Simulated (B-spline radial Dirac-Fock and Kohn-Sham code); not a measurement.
# Electron momentum distribution of No⁶⁰⁺: Compton profiles

System: nobelium as No⁶⁰⁺, configuration [Kr] 4d6.

Input of the calculation (task.json; shells as n, l, electrons):

```json
{"items": [{
  "Z": 102,
  "q": 60,
  "cfg": [[1, 0, 2], [2, 0, 2], [2, 1, 6], [3, 0, 2], [3, 1, 6], [3, 2, 10], [4, 0, 2], [4, 1, 6], [4, 2, 6]],
  "A": 259,
  "rrms": 5.8989,
  "do": ["scatter"],
  "s": [0.0, 0.05, 0.1, 0.15, 0.2, 0.25, 0.3, 0.35, 0.4, 0.45, 0.5, 0.6, 0.7, 0.8, 0.9, 1.0, 1.1, 1.2, 1.4, 1.6, 1.8, 2.0, 2.5, 3.0, 3.5, 4.0, 5.0, 6.0],
  "pz": [0, 0.1, 0.14, 0.2, 0.29, 0.41, 0.59, 0.84, 1.2, 1.7, 2.5, 3.5, 5.0, 7.1, 10.0, 15.0, 21.0, 30.0, 42.0, 60.0, 86.0],
  "hv_scatter": [2000, 8047.8, 17479.3, 20000, 50000, 200000, 500000, 1000000]
}]}
```

Launch: `python xray_run.py task.json out`

Method: the impulse approximation on Dirac-Fock densities. Computed with a radial B-spline solver. pz is in atomic units of momentum; subshell profiles are per electron, for a selection of subshells; open shells are spread over both j values by their weights.

```tsv
pz	J total	J 2s1/2	J 2p1/2	J 2p3/2	J 4d5/2
0	1.411	0.0227	0.0107	0.0135	0.0441
0.59	1.408	0.0226	0.0107	0.0135	0.0441
0.84	1.405	0.0226	0.0107	0.0135	0.0441
1.2	1.398	0.0226	0.0107	0.0135	0.0441
1.7	1.386	0.0225	0.0107	0.0135	0.0441
2.5	1.356	0.0224	0.0107	0.0135	0.0440
3.5	1.301	0.0221	0.0107	0.0135	0.0438
5	1.186	0.0215	0.0107	0.0135	0.0424
7.1	0.9847	0.0203	0.0107	0.0134	0.0362
10	0.7224	0.0183	0.0106	0.0133	0.0214
15	0.4533	0.0140	0.0103	0.0126	0.00475
21	0.2819	0.00910	0.00961	0.0111	0.00276
30	0.1420	0.00389	0.00783	0.00798	0.00178
42	0.06436	0.00112	0.00516	0.00425	0.000466
60	0.02500	0.000526	0.00237	0.00140	5.58e-05
86	0.009475	0.000475	0.000758	0.000291	4.07e-06
```

J(0) = 1.411. The 4p3/2 subshell gives the largest part, 17 %.

Mean momentum ⟨p⟩ by subshell (a.u.): 1s1/2 138, 2s1/2 49.0, 2p1/2 62.9, 2p3/2 46.8, 3s1/2 24.0, 3p1/2 28.5, 3p3/2 23.8, 3d3/2 28.4, 3d5/2 27.1, 4s1/2 14.3, 4p1/2 16.1, 4p3/2 14.3, 4d3/2 16.2, 4d5/2 15.7.
